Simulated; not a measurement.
A run for the program: U-B3LYP/cc-pVTZ on CH7BO (SMILES BC.O), a point of a bond scan (R = 1.692 Å).

Input:
```yaml
crystal:
  periodic: [false, false, false]
  atoms:
    - {symbol: B, position_ang: [0.67230456, -0.24457985, -0.23167680]}
    - {symbol: H, position_ang: [1.31794256, -0.97935270, 0.46836764]}
    - {symbol: H, position_ang: [1.32603407, 0.52453290, -0.89494853]}
    - {symbol: C, position_ang: [-0.64248602, -0.83071409, -0.90081973]}
    - {symbol: H, position_ang: [-1.27088099, -0.07313833, -1.38419895]}
    - {symbol: H, position_ang: [-1.26912320, -1.39563636, -0.20494978]}
    - {symbol: H, position_ang: [-0.34904936, -1.52575781, -1.69518252]}
    - {symbol: O, position_ang: [0.04800893, 0.85380800, 1.02715023]}
    - {symbol: H, position_ang: [-0.82848284, 2.08988083, 0.27445532]}
    - {symbol: H, position_ang: [0.80724234, 1.26593675, 1.45997373]}
basis:
  gaussian:
    orbitals: cc-pVTZ
hamiltonian:
  xc: {name: B3LYP}
magnetization: {spin_polarized: true, initial_magnetization: 0}
```

The log:

```
WARN dft: RAYON_NUM_THREADS=1 ignored (pool sized by the plan → 1); use --threads N
Functional definition: B3LYP
integrals: 0.07 GiB planned
963 factors; their error is unknown
mean field: 0.93 GiB planned
mean field evaluation 1: about -3860.5198 eV, gradient 5.0e1 eV
mean field evaluation 2: about -3815.1707 eV, gradient 8.6e1 eV
mean field evaluation 4: about -3872.2074 eV, gradient 8.6e0 eV
mean field evaluation 8: about -3872.7322 eV, gradient 2.8e-1 eV
mean field evaluation 16: about -3872.7182 eV, gradient 3.6e-4 eV
mean field evaluation 32: about -3872.3786 eV, gradient 3.9e0 eV
mean field -3872.73266200 eV, -142.3203002960 hartree, gradient 3.2e-5 eV, S^2 0.125728; 3 other end points of the search recorded, 0 dependent functions left out
reference -3872.73292543 eV, -142.3203099770 hartree; 13, 13 occupied and 175, 175 virtual orbitals, 963 factors
Total energy: -3872.73292543 eV, -142.3203099770 hartree
```

The run converged. Its determinant has ⟨S²⟩ = 0.13, a mixture of spin states.

Cost: very roughly 28 core-seconds.
